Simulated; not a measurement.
Breaking the C1–Al2 bond in CH5Al (SMILES [CH3][AlH2]) (multiplicity 1 held, fragments rigid). Energies count from the point at 1.955 Å.
Geometry at that point (charge 0, multiplicity 1):
```
atom    x (Å)    y (Å)    z (Å)
----  -------  -------  -------
C     -1.2351  -0.0945  -0.0008
Al     0.7144   0.0494  -0.0025
H     -1.6801   0.5444  -0.7695
H     -1.5925  -1.1140  -0.1561
H     -1.6392   0.2555   0.9557
H      1.3987   1.4781   0.0298
H      1.6360  -1.2390  -0.0221
```

| level | energy at R = 6.256 Å (eV) | cost |
|---|---|---|
| R-HF/cc-pV(D+d)Z | 7.453 | - |
| U-HF/cc-pV(D+d)Z | 2.893 | - |
| R-MP2/cc-pV(D+d)Z | 4.131 | - |
| U-MP2/cc-pV(D+d)Z | 3.921 | - |
| R-SCS-MP2/cc-pV(D+d)Z | 3.551 | - |
| U-SCS-MP2/cc-pV(D+d)Z | 3.878 | - |
| R-CCSD/cc-pV(D+d)Z | 4.487 | - |
| U-CCSD/cc-pV(D+d)Z | 3.763 | - |
| R-CCSD(T)/cc-pV(D+d)Z | 3.448 | - |
| U-CCSD(T)/cc-pV(D+d)Z | 3.816 | - |
| R-CCSDT/cc-pV(D+d)Z | 3.843 | - |
| R-CCSDT(Q)/cc-pV(D+d)Z | 3.787 | - |
| CASSCF(2,2)/cc-pV(D+d)Z | 3.328 | - |
| SC-NEVPT2 on CASSCF(2,2)/cc-pV(D+d)Z | 3.876 | ×1 |
| FIC-NEVPT4(SD) on CASSCF(2,2)/cc-pV(D+d)Z | 3.790 | ×1 |
| FIC-MRCISD on CASSCF(2,2)/cc-pV(D+d)Z | 3.754 | - |
| FIC-MRCISD+Q on CASSCF(2,2)/cc-pV(D+d)Z | 3.796 | ×2 |

The rows run from 2.893 (U-HF/cc-pV(D+d)Z) to 7.453 eV (R-HF/cc-pV(D+d)Z). In cc-pV(D+d)Z the value moves U-HF 2.893, U-MP2 3.921, U-CCSD 3.763, U-CCSD(T) 3.816, a shift of 0.923 from U-HF to U-CCSD(T). With the bond this far stretched a closed-shell reference breaks down, so R-CCSD ends too high (4.487 eV) and R-CCSD(T) too low (3.448 eV) beside FIC-MRCISD+Q (3.796 eV): both are failures of the method, not the bond's true energy.

Restricted levels (R-, RO-) in cc, def2 and unpolarised 6-31G sets keep to the state of the molecule at rest. Unrestricted levels (U-) break spin symmetry where that is lower. Active spaces are followed from a long bond inwards. Curves can end on different states.

Cores are frozen in the correlated methods.

Doubts at one or more of the structures used: a restricted determinant that unrestricted orbitals would lower (R-HF/cc-pV(D+d)Z, R-MP2/cc-pV(D+d)Z, R-SCS-MP2/cc-pV(D+d)Z, R-CCSD/cc-pV(D+d)Z, R-CCSD(T)/cc-pV(D+d)Z, R-CCSDT/cc-pV(D+d)Z, R-CCSDT(Q)/cc-pV(D+d)Z); a spin-contaminated determinant (U-HF/cc-pV(D+d)Z, U-MP2/cc-pV(D+d)Z, U-SCS-MP2/cc-pV(D+d)Z, U-CCSD/cc-pV(D+d)Z, U-CCSD(T)/cc-pV(D+d)Z); other coupled-cluster roots lie near (R-CCSD/cc-pV(D+d)Z, R-CCSD(T)/cc-pV(D+d)Z, R-CCSDT/cc-pV(D+d)Z, R-CCSDT(Q)/cc-pV(D+d)Z).

Run with an electronic-structure code (Gaussian basis) for Hartree–Fock, density functionals and correlated methods. Each number belongs to the level named beside it.

Costs are rough ratios of core time to SC-NEVPT2 on CASSCF(2,2)/cc-pV(D+d)Z (about 2.5 s over the structures, on one shared machine); a dash marks a level with no comparable run of its own.

The program is a quantum-chemistry and plane-wave code.
